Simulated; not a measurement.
CH₂S₂Te, singlet: a pair in one relaxed arrangement.

Input (in.yaml):

```yaml
crystal:
  periodic: [false, false, false]
  atoms:
    - {symbol: Te, position_ang: [0.021886, -0.861357, -1.719813]}
    - {symbol: H, position_ang: [-0.403120, -0.315530, -3.226488]}
    - {symbol: H, position_ang: [0.318199, 0.691853, -1.230956]}
    - {symbol: S, position_ang: [1.128617, -0.911410, 1.915724]}
    - {symbol: C, position_ang: [0.020136, 0.162012, 2.062292]}
    - {symbol: S, position_ang: [-1.085718, 1.234330, 2.199142]}
basis:
  gaussian: {orbitals: "def2-TZVPPD.json"}
hamiltonian: {xc: {name: wB97X-V}}
```

The basis file named in the input lies beside it (Basis Set Exchange, JSON).

Command:

```bash
dft run in.yaml --threads 4 --pin off --events-out ev --progress --plain --max-ram 9574MiB
```

What the program printed:

```
Functional definition: wB97X-V
  name "wB97X-V"
  cite "Mardirossian & Head-Gordon, Phys. Chem. Chem. Phys. 16, 9904 (2014) doi:10.1039/C3CP54374A"
  cite "Becke, J. Chem. Phys. 107, 8554 (1997) doi:10.1063/1.475007"
  cite "Vydrov & Van Voorhis, J. Chem. Phys. 133, 244103 (2010) doi:10.1063/1.3521275"
  parameter omega = 0.3/bohr
  parameter cx = 0.167
  parameter cx1 = 0.603
  parameter cx2 = 1.194
  parameter css0 = 0.556
  parameter css1 = -0.257
  parameter cos0 = 1.219
  parameter cos1 = -1.850
  parameter b = 6.0
  parameter c = 0.01
  exchange = spin_sum(e_x_unif_sr(omega)*poly(b97_u_x, 1 - cx, cx1, cx2)) + cx*exact_x_sr(omega) + exact_x_lr(omega)
  correlation = spin_sum(e_c_pw_same_spin*poly(b97_u_same, css0, css1))
      + integral(e_c_pw_opposite_spin*poly(b97_u_opposite, cos0, cos1)) + vv10(b, c)
1444 factors; their error is unknown
328 factors; integrals over basis functions are off by at most 5.0e-5 eV
mean field evaluation 1: about -30029.4582 eV, gradient 1.1e1 eV
mean field evaluation 2: about -30029.8371 eV, gradient 5.2e0 eV
mean field evaluation 4: about -30029.8996 eV, gradient 1.0e0 eV
mean field evaluation 8: about -30030.0457 eV, gradient 3.6e-1 eV
mean field evaluation 16: about -30030.0459 eV, gradient 1.8e-4 eV
mean field -30030.04585054 eV, -1103.5838299114 hartree, gradient 7.5e-5 eV, S^2 0.000000; 0 other end points of the search recorded, 0 dependent functions left out
reference -30030.04584740 eV, -1103.5838297958 hartree; 32, 32 occupied and 200, 200 virtual orbitals, 1444 factors
Total energy: -30030.04584740 eV, -1103.5838297958 hartree
```

The lines “mean field evaluation” count trial sets of orbitals through the whole run, from several starts and some on an approximate energy, so they need not fall steadily or lie above the final value.

Time: 5.5 s of wall clock on 4 CPU threads of an Intel Xeon Platinum 8375C; the host was shared. Peak host memory: 0.66 GiB.
